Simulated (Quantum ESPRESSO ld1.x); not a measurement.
Values are calculated unless marked as measured or tabulated.
Species: Fr I. Configuration: [Rn] 7s0.5 7p0.5 (fractional occupations, a model configuration).

Code: ld1.x of Quantum ESPRESSO 7.5. Model: Dirac Kohn-Sham, exchange-only PBE, spin-unpolarised, spherical densities, point nucleus; open shells fill j = l - 1/2 first.

Energy parts (eV):
total: -661873
kinetic: 789957
electron-nucleus: -1690987
Hartree: 250793
exchange: -11636

Orbitals (lengths in bohr, moments of r in powers of bohr; <r^-3> diverges for s and p1/2; r(max) is where P^2 peaks; r(90%) holds 90 % of the orbital's charge):
orbital	occ.	eigenvalue (eV)	r(90%)	<r^4>	<r^-3>	r(max)
1s1/2	2	-101213	0.0272	2.618e-07	-	0.0090
2s1/2	2	-18495.8	0.0968	0.00003655	-	0.053
2p1/2	2	-17797.7	0.0843	0.00002126	-	0.039
2p3/2	4	-14887.3	0.0970	0.00003694	28870	0.047
3s1/2	2	-4560.60	0.236	0.001308	-	0.149
3p1/2	2	-4244.86	0.227	0.001122	-	0.138
3p3/2	4	-3584.45	0.251	0.001681	6990	0.155
3d3/2	4	-3076.04	0.226	0.001082	1236	0.120
3d5/2	6	-2938.48	0.233	0.001218	980.7	0.124
4s1/2	2	-1102.38	0.502	0.02752	-	0.331
4p1/2	2	-962.883	0.507	0.02852	-	0.328
4p3/2	4	-795.804	0.557	0.04158	1782	0.361
4d3/2	4	-571.221	0.572	0.04558	291.0	0.350
4d5/2	6	-540.154	0.588	0.05078	225.1	0.361
4f5/2	6	-246.543	0.618	0.06270	52.90	0.313
4f7/2	8	-238.925	0.626	0.06625	49.83	0.315
5s1/2	2	-220.175	1.06	0.5622	-	0.708
5p1/2	2	-169.022	1.13	0.7099	-	0.731
5p3/2	4	-133.219	1.25	1.061	378.7	0.804
5d3/2	4	-59.6581	1.50	2.194	47.40	0.892
5d5/2	6	-54.6991	1.55	2.504	36.03	0.921
6s1/2	2	-27.8725	2.54	18.22	-	1.59
6p1/2	2	-15.1962	3.02	36.61	-	1.78
6p3/2	4	-10.6783	3.50	65.87	45.08	2.02
7s1/2	0.5	-2.1646	8.29	2039	-	4.56
7p1/2	0.5	-0.7806	13.0	11830	-	6.54
7p3/2	0	-0.6048	15.0	20710	1.742	7.74

The highest occupied level is 7p1/2 at -0.781 eV. Summed over all electrons, <r^2> = 125.4 bohr^2, which gives a Langevin (diamagnetic) susceptibility term of -99.3 x 10^-6 cm^3/mol.

The calculation behind this took 1.8 s (wall time) on one thread (processor not recorded).
